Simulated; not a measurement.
CH$_{6}$F$_{2}$OSi, singlet: at the end structure of a reaction step.

The input file, in.yaml:

```yaml
crystal:
  periodic: [false, false, false]
  atoms:
    - {symbol: Si, position_ang: [-0.000461, -0.020069, -1.086644]}
    - {symbol: O, position_ang: [0.493661, 1.381461, 1.630275]}
    - {symbol: F, position_ang: [-0.332964, -0.486673, -2.575263]}
    - {symbol: F, position_ang: [-0.985861, 1.212355, -0.811517]}
    - {symbol: H, position_ang: [1.381862, 0.493992, -1.106206]}
    - {symbol: H, position_ang: [1.241154, 1.975210, 1.729051]}
    - {symbol: C, position_ang: [-0.348003, -1.401297, 0.073343]}
    - {symbol: H, position_ang: [-0.197433, 1.906683, 1.216465]}
    - {symbol: H, position_ang: [-1.392638, -1.712946, -0.001492]}
    - {symbol: H, position_ang: [0.281796, -2.262018, -0.165233]}
    - {symbol: H, position_ang: [-0.141015, -1.086699, 1.097421]}
basis:
  gaussian: {orbitals: def2-TZVPP}
hamiltonian: {xc: r2scan, dispersion: d4}
```

Run by:

```bash
dft run in.yaml --threads 8 --pin off --events-out ev --progress --plain --max-ram 19148MiB
```

What the program printed:

```
Functional definition: r2SCAN
  name "r2SCAN"
  cite "Furness, Kaplan, Ning, Perdew & Sun, J. Phys. Chem. Lett. 11, 8208 (2020) doi:10.1021/acs.jpclett.0c02405"
  cite "Furness, Kaplan, Ning, Perdew & Sun, J. Phys. Chem. Lett. 11, 9248 (2020) doi:10.1021/acs.jpclett.0c03077"
  parent r2scan
  parameter k0 = 0.174
  parameter k1 = 0.065
  parameter a1 = 4.9479
  exchange = r2scan_x(k0 = k0, k1 = k1, a1 = a1)
  correlation = r2scan_c
1285 factors; their error is unknown
mean field evaluation 1: about -16484.4369 eV, gradient 8.6e1 eV
mean field evaluation 2: about -16467.9477 eV, gradient 1.3e2 eV
mean field evaluation 4: about -16497.0583 eV, gradient 6.0e0 eV
mean field evaluation 8: about -16497.1383 eV, gradient 2.2e-1 eV
mean field evaluation 16: about -16497.1109 eV, gradient 4.4e-4 eV
mean field -16497.11088523 eV, -606.2576428890 hartree, gradient 6.7e-5 eV, S^2 0.000000; 0 other end points of the search recorded, 0 dependent functions left out
reference -16497.11089671 eV, -606.2576433108 hartree; 26, 26 occupied and 224, 224 virtual orbitals, 1285 factors
Total energy: -16497.15685380 eV, -606.2593322027 hartree
```

Hardware: 8 CPU threads of an Intel Xeon 6975P-C, shared host. Wall time about 1 s.
